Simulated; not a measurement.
C$_{3}$H$_{9}$GaSn, SMILES `[CH3][Ga]1[CH2][SnH]1[CH3]`. Charge 0, multiplicity 1. Sn: def2 effective core potential.

```xyz
14

C    -0.713    1.254   -1.710
Ga   -0.627    0.421    0.054
C    -0.294    0.457    1.957
Sn   -0.322   -1.774    1.590
C     1.275   -1.313   -0.004
H    -0.519    0.512   -2.485
H    -1.712    1.664   -1.869
H     0.011    2.066   -1.796
H    -1.095    0.825    2.596
H     0.673    0.837    2.281
H    -1.547   -1.078    0.092
H     2.186   -1.413    0.595
H     1.260   -2.100   -0.759
H     1.424   -0.361   -0.543
```

What are the harmonic wavenumbers in cm⁻¹ at PBE0-D4/def2-TZVP (finite differences of forces, unscaled)? (An estimate is asked.)

The calculation gave: 55, 81, 104, 110, 175, 181, 230, 408, 414, 511, 559, 597, 661, 699, 723, 732, 766, 807, 815, 1004, 1225, 1227, 1352, 1400, 1423, 1448, 1449, 1457, 2964, 3060, 3076, 3104, 3148, 3150, 3160, 3180.

Is this a minimum?

Yes, all 36 modes are real.

Give the ideal-gas thermochemistry at 298.15 K and 1 bar (rigid rotor, harmonic oscillator; point group C1, symmetry number 1).

Zero-point energy 271.9 kJ/mol; H(298) − E = 299.4 kJ/mol; entropy 412.0 J/(mol·K), of which translation 176.9, rotation 121.0, vibration 114.1; G(298) − E = 176.5 kJ/mol. Modes under 100 cm⁻¹ are hindered rotations or soft bends, so the harmonic entropy is rough.

Rotational constants (cm⁻¹)?

0.1374, 0.03183, 0.02906.

Wall-clock times of runs on this molecule (14 atoms): PBE0-D4/def2-TZVP relaxation, 30 s; PBE0-D4/def2-TZVP vibrational analysis, 1.7 min. They ran on one NVIDIA H100 GPU, with 2 threads of AMD EPYC 7R13. The hosts and some GPUs were shared, so the times are rough. The program was a development build.
